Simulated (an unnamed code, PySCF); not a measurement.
Pulling on the Mg1–H2 bond in CH4Mg (SMILES [CH3][MgH]) (multiplicity 1 held, fragments rigid). Energies count from the point at 1.704 Å.
Geometry at that point (charge 0, multiplicity 1):
```xyz
6

Mg    -0.728    -0.389    -0.107
H     -2.219    -1.185    -0.328
C      1.099     0.587     0.162
H      1.572     0.308     1.109
H      0.981     1.674     0.170
H      1.809     0.346    -0.635
```

| level | energy at R = 5.454 Å (kcal/mol) | cost |
|---|---|---|
| U-HF/6-31G* | 51.16 | - |
| R-HF/def2-TZVPPD | 125.90 | - |
| U-HF/def2-TZVPPD | 51.52 | - |
| R-PBE/def2-TZVPPD | 87.44 | ×1 |
| U-PBE/def2-TZVPPD | 67.37 | - |
| R-r2SCAN/def2-TZVPPD | 95.23 | ×2 |
| U-r2SCAN/def2-TZVPPD | 68.67 | - |
| R-B3LYP/def2-TZVPPD | 97.06 | ×0.6 |
| R-wB97X-V/def2-TZVPPD | 121.17 | ×2 |
| U-wB97X-V/def2-TZVPPD | 73.72 | - |
| R-MP2/def2-TZVPPD | 101.83 | - |
| R-SCS-MP2/def2-TZVPPD | 97.32 | - |
| U-SCS-MP2/def2-TZVPPD | 70.98 | - |
| R-CCSD/def2-TZVPPD | 76.82 | - |
| R-CCSD(T)/def2-TZVPPD | 61.71 | ×5 |
| U-CCSD(T)/def2-TZVPPD | 71.54 | - |
| CASSCF(2,2)/def2-TZVPPD | 61.76 | - |
| FIC-NEVPT4(SD) on CASSCF(2,2)/def2-TZVPPD | 71.01 | - |
| FIC-MRCISD on CASSCF(2,2)/def2-TZVPPD | 70.35 | - |
| FIC-MRCISD+Q on CASSCF(2,2)/def2-TZVPPD | 71.69 | - |

The rows run from 51.16 (U-HF/6-31G*) to 125.90 kcal/mol (R-HF/def2-TZVPPD). The 3 U-functionals in def2-TZVPPD without D3 or D4 span 6.35, from U-PBE to U-wB97X-V. At this long bond restricted coupled cluster breaks down: R-CCSD ends too high (76.82) and R-CCSD(T) too low (61.71), beside 71.69 from FIC-MRCISD+Q, which is a failure of the method on a closed-shell reference and not the bond's true energy.

R- and RO- levels are restricted; in cc, def2 and unpolarised 6-31G sets they are followed outwards from rest. Unrestricted levels (U-) break spin symmetry where that is lower. Active spaces are followed from a long bond inwards. Levels need not reach the same state.

Correlated levels freeze the cores. Rows in 6-31G* carry no dispersion term and start afresh at each structure (6-31G* with six Cartesian d functions).

Doubts at one or more of the structures used: a spin-contaminated determinant (U-HF/6-31G*, U-HF/def2-TZVPPD, U-PBE/def2-TZVPPD, U-r2SCAN/def2-TZVPPD, U-wB97X-V/def2-TZVPPD, U-SCS-MP2/def2-TZVPPD, U-CCSD(T)/def2-TZVPPD); a restricted determinant that unrestricted orbitals would lower (R-HF/def2-TZVPPD, R-PBE/def2-TZVPPD, R-r2SCAN/def2-TZVPPD, R-B3LYP/def2-TZVPPD, R-wB97X-V/def2-TZVPPD, R-MP2/def2-TZVPPD, R-SCS-MP2/def2-TZVPPD, R-CCSD/def2-TZVPPD, R-CCSD(T)/def2-TZVPPD); other coupled-cluster roots lie near (R-CCSD/def2-TZVPPD, R-CCSD(T)/def2-TZVPPD); T1 above 0.05 (R-CCSD/def2-TZVPPD, R-CCSD(T)/def2-TZVPPD).

The values were computed with the unnamed code (Gaussian orbitals); PySCF for 6-31G* rows. Values without a source in brackets are computed.

Costs are rough ratios of core time to R-PBE/def2-TZVPPD (about 4 s over the structures, on one shared machine); a dash marks a level with no comparable run of its own.

The unnamed code is a first-principles code.
